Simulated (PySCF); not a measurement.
Mass spectrum arithmetic for [C5H8NOS]-

Species: [C5H8NOS]-.

Calculated from tabulated atomic weights, isotope masses and abundances; no fragmentation.

**Question.** Find the molar and monoisotopic masses of [C5H8NOS]-.

**Answer.** For [C5H8NOS]-, with standard atomic weights, 5 × 12.011 + 1 × 14.007 + 1 × 15.999 + 1 × 32.060 + 8 × 1.008 = 130.185 g/mol. From the most abundant isotopes (12C, 14N, 16O, 32S, 1H), 5 × 12.000000 + 1 × 14.003074 + 1 × 15.994915 + 1 × 31.972071 + 8 × 1.007825 = 130.0327 u for neutral atoms; the ion's mass is 130.0332 u once 1 electron mass (0.000549 u) is added.

**Question.** Work out the cluster of the ion itself, one line a nominal mass.

**Answer.** 
| nominal mass | m/z (centroid) | relative intensity |
| --- | --- | --- |
| 130 | 130.0332 | 100.0 |
| 131 | 131.0358 | 6.7 |
| 132 | 132.0297 | 4.9 |
| 133 | 133.0325 | 0.3 |

Cut off at 0.1 %.

**Question.** What resolving power m/Δm just matches the spacing of the species with one 33S and with one 13C?

**Answer.** They lie 0.00397 u apart at mass 131.03, so m/Δm is about 33000.

**Question.** Elemental analysis, calculated?

**Answer.** C 46.13 %, N 10.76 %, O 12.29 %, S 24.63 %, H 6.19 %.

**Question.** Which singly substituted isotopologues are there?

**Answer.** Intensity in % of the monoisotopic species:

```csv
isotope,mass shift (u),m/z,intensity (%)
15N,+0.99703,131.0302,0.37
33S,+0.99939,131.0326,0.80
13C,+1.00335,131.0366,5.41
17O,+1.00422,131.0374,0.04
2H,+1.00628,131.0395,0.09
34S,+1.99580,132.0290,4.52
18O,+2.00425,132.0375,0.21
36S,+3.99501,134.0282,0.02
```

Species under 0.02 % are left out.

**Question.** What share of all these ions is the monoisotopic species?

**Answer.** 0.9893^5 × 0.99632 × 0.99757 × 0.9493 × 0.999885^8 = 89.33 %.

**Question.** Protons, neutrons, electrons, and exact less nominal mass of the monoisotopic species?

**Answer.** 69 protons, 61 neutrons and 70 electrons; 130.0327 − 130 = +0.0327 u, electron masses as for neutral atoms.

The PBE0/pcSseg-1 NMR shielding run behind this (16 atoms in its input) needed 48 s of wall time on one thread (processor not recorded).
